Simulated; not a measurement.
Steps of a relaxation of `CC[N](C)[Sn]([Cl])([Cl])[N](C)CC` with RKS PBE-D4/def2-SVP.

```sh
$ dft run in.yaml --threads 11 --pin off --events-out ev --progress --plain --max-ram 174080MiB --backend cuda --devices 0, --max-vram 75GiB
```

```yaml
crystal:
  periodic: [false, false, false]
  atoms:
    - {symbol: C, position_ang: [-1.219600, 1.801200, -0.922600]}
    - {symbol: C, position_ang: [-0.956800, 2.230700, 0.506700]}
    - {symbol: N, position_ang: [-0.905500, 1.040400, 1.350800]}
    - {symbol: C, position_ang: [-0.904200, 1.432200, 2.772000]}
    - {symbol: Sn, position_ang: [0.958100, 0.074200, 1.083800]}
    - {symbol: Cl, position_ang: [2.706600, 1.668800, 1.210000]}
    - {symbol: Cl, position_ang: [1.282600, -1.526600, 2.798400]}
    - {symbol: N, position_ang: [1.026100, -0.851900, -0.749600]}
    - {symbol: C, position_ang: [2.278400, -1.545800, -0.828200]}
    - {symbol: C, position_ang: [-0.139600, -1.810000, -0.785400]}
    - {symbol: C, position_ang: [-0.485300, -2.160900, -2.235700]}
    - {symbol: H, position_ang: [-0.386200, 1.336400, -1.382600]}
    - {symbol: H, position_ang: [-2.207100, 1.209300, -0.983800]}
    - {symbol: H, position_ang: [-1.507000, 2.772400, -1.509600]}
    - {symbol: H, position_ang: [-0.008900, 2.802700, 0.549100]}
    - {symbol: H, position_ang: [-1.769600, 2.934200, 0.869900]}
    - {symbol: H, position_ang: [-1.953000, 1.922300, 2.972800]}
    - {symbol: H, position_ang: [-0.924900, 0.535500, 3.432000]}
    - {symbol: H, position_ang: [-0.164000, 2.118700, 3.068200]}
    - {symbol: H, position_ang: [3.061700, -0.809300, -0.774500]}
    - {symbol: H, position_ang: [2.373500, -2.326200, -0.094100]}
    - {symbol: H, position_ang: [2.385000, -2.075900, -1.881900]}
    - {symbol: H, position_ang: [0.084500, -2.708900, -0.266900]}
    - {symbol: H, position_ang: [-1.052600, -1.326300, -0.383900]}
    - {symbol: H, position_ang: [0.373000, -2.785300, -2.702900]}
    - {symbol: H, position_ang: [-1.426400, -2.720700, -2.285500]}
    - {symbol: H, position_ang: [-0.620500, -1.261500, -2.812800]}
basis:
  gaussian: {orbitals: def2-SVP}
hamiltonian: {xc: pbe, dispersion: d4}
relax: {f_tol: 0.03, max_steps: 200}
```

Positions (Å) and forces (eV/Å) along the path, 5 of 18 steps:

```xyz
27
step=1 energy=-40304.2468 eV
C    -1.220    1.801   -0.923   -3.494    2.555   -0.383
C    -0.957    2.231    0.507   -0.285   -0.102   -0.344
N    -0.905    1.040    1.351    0.846   -0.055    1.112
C    -0.904    1.432    2.772   -3.953   -1.124   -0.166
Sn    0.958    0.074    1.084   -0.732    0.396   -0.092
Cl    2.707    1.669    1.210    0.149    0.124    0.021
Cl    1.283   -1.527    2.798    0.029   -0.156    0.185
N     1.026   -0.852   -0.750   -1.472   -0.386    0.409
C     2.278   -1.546   -0.828   -0.102   -0.889   -3.067
C    -0.140   -1.810   -0.785   -0.153    1.867   -1.773
C    -0.485   -2.161   -2.236    1.590   -1.286    0.027
H    -0.386    1.336   -1.383    1.187   -1.000   -0.848
H    -2.207    1.209   -0.984    1.348    0.194    0.084
H    -1.507    2.772   -1.510    0.723   -1.300    0.488
H    -0.009    2.803    0.549    0.152    0.444    0.055
H    -1.770    2.934    0.870    0.360   -0.553   -0.059
H    -1.953    1.922    2.973    1.417   -0.413   -0.166
H    -0.925    0.535    3.432    0.348    0.101   -0.120
H    -0.164    2.119    3.068    1.625    1.453    0.654
H     3.062   -0.809   -0.774    1.083    0.471    0.170
H     2.373   -2.326   -0.094    0.461   -0.954    0.958
H     2.385   -2.076   -1.882   -0.097    0.811    1.491
H     0.085   -2.709   -0.267    0.248   -1.464    1.209
H    -1.053   -1.326   -0.384    0.165    0.084    0.428
H     0.373   -2.785   -2.703   -1.200    0.707    0.363
H    -1.426   -2.721   -2.285   -0.220   -0.422   -0.013
H    -0.621   -1.262   -2.813   -0.023    0.898   -0.624
27
step=2 energy=-40305.0151 eV
C    -1.243    1.856   -0.933   -1.082    0.547   -0.041
C    -0.970    2.255    0.513   -0.073    0.358    0.157
N    -0.848    1.107    1.431    0.056    0.166    0.129
C    -0.980    1.504    2.850   -0.915   -0.572   -0.345
Sn    0.939    0.079    1.097   -0.094    0.010   -0.036
Cl    2.711    1.676    1.224    0.028   -0.046   -0.051
Cl    1.272   -1.531    2.832   -0.044    0.035    0.050
N     1.043   -0.938   -0.708   -0.567   -0.215    0.031
C     2.320   -1.618   -0.900   -0.180   -0.202   -0.913
C    -0.139   -1.850   -0.816    0.349    0.742   -0.451
C    -0.477   -2.182   -2.274    0.492   -0.329    0.073
H    -0.394    1.341   -1.393    0.357   -0.351   -0.236
H    -2.159    1.206   -0.974    0.474    0.130   -0.054
H    -1.475    2.772   -1.555    0.258   -0.508    0.372
H    -0.076    2.932    0.559   -0.069    0.006    0.013
H    -1.822    2.883    0.886    0.149   -0.226   -0.047
H    -2.008    1.948    3.024    0.518   -0.237   -0.189
H    -0.910    0.596    3.491    0.093    0.197   -0.044
H    -0.244    2.247    3.179    0.423    0.415    0.237
H     3.133   -0.881   -0.831    0.313    0.112    0.120
H     2.490   -2.448   -0.188    0.164   -0.198    0.237
H     2.391   -2.070   -1.940   -0.162    0.353    0.591
H     0.047   -2.776   -0.254   -0.076   -0.479    0.350
H    -1.011   -1.327   -0.362    0.019   -0.092    0.043
H     0.333   -2.787   -2.763   -0.330    0.235    0.171
H    -1.412   -2.768   -2.326   -0.071   -0.098    0.002
H    -0.613   -1.259   -2.856   -0.031    0.248   -0.170
27
step=7 energy=-40305.1810 eV
C    -1.090    1.807   -0.929    0.009   -0.001   -0.008
C    -1.017    2.262    0.524   -0.004    0.006    0.006
N    -0.775    1.159    1.457    0.003   -0.011   -0.007
C    -0.996    1.527    2.853    0.005    0.010    0.016
Sn    0.954    0.078    1.136    0.033    0.002    0.027
Cl    2.894    1.468    1.041   -0.002    0.007   -0.008
Cl    1.172   -1.357    3.038   -0.008    0.006   -0.008
N     0.978   -0.992   -0.618    0.008    0.005    0.006
C     2.267   -1.574   -0.975   -0.008   -0.006    0.010
C    -0.176   -1.884   -0.782   -0.002   -0.016   -0.007
C    -0.505   -2.151   -2.253   -0.007    0.001    0.003
H    -0.153    1.308   -1.258   -0.002    0.006    0.003
H    -1.919    1.084   -1.073    0.004    0.001   -0.005
H    -1.259    2.672   -1.600   -0.002    0.000   -0.002
H    -0.267    3.088    0.635   -0.003   -0.007   -0.002
H    -1.995    2.711    0.817    0.003   -0.004   -0.005
H    -2.076    1.756    3.004    0.000   -0.006   -0.003
H    -0.734    0.683    3.522   -0.003    0.004    0.000
H    -0.418    2.425    3.185   -0.009   -0.014   -0.011
H     3.081   -0.856   -0.750   -0.002   -0.004    0.000
H     2.488   -2.533   -0.444   -0.001    0.008   -0.011
H     2.308   -1.779   -2.067   -0.003    0.007    0.003
H    -0.022   -2.859   -0.251   -0.004    0.001   -0.007
H    -1.055   -1.403   -0.300   -0.003   -0.002    0.001
H     0.311   -2.695   -2.770    0.000    0.003    0.002
H    -1.418   -2.775   -2.334   -0.001    0.003    0.003
H    -0.679   -1.200   -2.795   -0.003    0.002    0.005
27
step=15 energy=-40305.1882 eV
C    -0.896    1.884   -0.973   -0.012   -0.024    0.021
C    -1.012    2.242    0.506    0.008    0.000   -0.012
N    -0.754    1.109    1.399   -0.008    0.026    0.032
C    -1.112    1.381    2.788    0.002    0.013   -0.028
Sn    1.045    0.137    1.117   -0.013   -0.036   -0.014
Cl    2.892    1.613    0.794   -0.008   -0.013    0.007
Cl    1.419   -1.153    3.100    0.006    0.020   -0.005
N     0.998   -1.030   -0.566   -0.008    0.010   -0.004
C     2.258   -1.629   -0.985   -0.005    0.004   -0.008
C    -0.184   -1.891   -0.684    0.014    0.019    0.012
C    -0.626   -2.077   -2.139    0.002   -0.005   -0.006
H     0.119    1.516   -1.238   -0.022    0.014    0.010
H    -1.619    1.089   -1.248    0.031    0.032    0.010
H    -1.097    2.774   -1.602   -0.004   -0.007    0.005
H    -0.360    3.123    0.740   -0.021   -0.026   -0.006
H    -2.055    2.578    0.720    0.022   -0.004   -0.011
H    -2.217    1.497    2.866    0.019   -0.002   -0.004
H    -0.815    0.537    3.441    0.002    0.002   -0.001
H    -0.652    2.314    3.200   -0.010   -0.019   -0.010
H     3.091   -0.916   -0.819   -0.002   -0.006    0.000
H     2.501   -2.584   -0.456   -0.002    0.005    0.002
H     2.236   -1.850   -2.075    0.002    0.002    0.009
H    -0.009   -2.893   -0.214   -0.006    0.001   -0.004
H    -1.014   -1.418   -0.116    0.013   -0.006   -0.010
H     0.149   -2.584   -2.748   -0.009    0.005    0.011
H    -1.542   -2.701   -2.185    0.002    0.000    0.001
H    -0.844   -1.097   -2.610    0.005   -0.006    0.004
27
step=18 energy=-40305.1892 eV
C    -0.888    1.897   -0.967    0.001   -0.006    0.005
C    -1.018    2.244    0.512    0.000   -0.004   -0.004
N    -0.754    1.112    1.402   -0.003    0.009    0.004
C    -1.109    1.380    2.791   -0.001   -0.002   -0.010
Sn    1.041    0.136    1.111   -0.003   -0.001   -0.003
Cl    2.890    1.606    0.783    0.000    0.000   -0.001
Cl    1.432   -1.132    3.103    0.001   -0.003   -0.002
N     0.993   -1.029   -0.573   -0.001   -0.012    0.003
C     2.252   -1.633   -0.985   -0.001    0.004   -0.003
C    -0.189   -1.890   -0.690   -0.005    0.009   -0.002
C    -0.623   -2.091   -2.145    0.004    0.000    0.002
H     0.138    1.563   -1.231   -0.010    0.005    0.003
H    -1.586    1.082   -1.247    0.010    0.010    0.003
H    -1.116    2.783   -1.592    0.002   -0.002    0.002
H    -0.377    3.131    0.754   -0.006   -0.006    0.000
H    -2.065    2.570    0.719    0.004   -0.003   -0.002
H    -2.215    1.490    2.872    0.005    0.000   -0.002
H    -0.806    0.537    3.442    0.000    0.003    0.000
H    -0.653    2.314    3.202    0.000   -0.001   -0.001
H     3.087   -0.923   -0.816    0.003    0.004    0.002
H     2.489   -2.587   -0.452   -0.002   -0.001    0.003
H     2.235   -1.856   -2.074   -0.001   -0.001   -0.002
H    -0.020   -2.888   -0.210    0.000    0.002    0.000
H    -1.023   -1.411   -0.132    0.004   -0.002   -0.002
H     0.153   -2.612   -2.742   -0.004    0.002    0.002
H    -1.543   -2.707   -2.190    0.001    0.000    0.001
H    -0.828   -1.115   -2.630    0.001   -0.003    0.002
```

Hardware: 11 threads of an AMD EPYC 7R13 on a shared host and a whole NVIDIA H100 80 GB. Wall time 29 s, peak host memory 0.93 GiB.
